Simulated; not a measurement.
Series: Si29H36 with surface Si-H replaced by Si-NH2. Isolated molecules, 0 K electronic values unless said otherwise. Each species was relaxed from one start; no search for lower structures was made at this level. All members: neutral, multiplicity 1. Level: PBE0-D3(BJ)/def2-SVP // PBE-D3(BJ)/def2-SVP.  The ionisation energy is E(N − 1 electrons) − E(N electrons) at the parent's geometry.

```
species                                                         k (number of NH2 groups)  vertical ionisation energy (Delta-SCF) (eV)
--------------------------------------------------------------  ------------------------  -------------------------------------------
Si29H36 nanodot                                                                        0                                         8.06
Si29H35(NH2)1 nanodot, groups spread as far apart as possible                          1                                     withheld
Si29H32(NH2)4 nanodot, groups spread as far apart as possible                          4                                         7.44
Si29H27(NH2)9 nanodot, groups spread as far apart as possible                          9                                         7.03
Si29H24(NH2)12 nanodot, groups spread as far apart as possible                        12                                         6.85
```

Problem. Fit vertical ionisation energy (Delta-SCF) = a + b·x to the 4 complete rows by least squares, with x = k, the number of NH2 groups. Give a, b and the rms residual, and predict the withheld value.

Solution. Means of the 4 rows: x̄ = 6.25, ȳ = 7.345 eV. Σ(x − x̄)² = 84.75 and Σ(x − x̄)(y − ȳ) = -8.395, so b = -0.099 and a = ȳ − b·x̄ = 7.964 eV. The rms residual is 0.091 eV. At x = 1 the line gives 7.86 eV. The run for Si29H35(NH2)1 nanodot, groups spread as far apart as possible gave 7.76 eV, so the line is off by 0.10 eV, within twice the rms residual.

Codes: unnamed code.
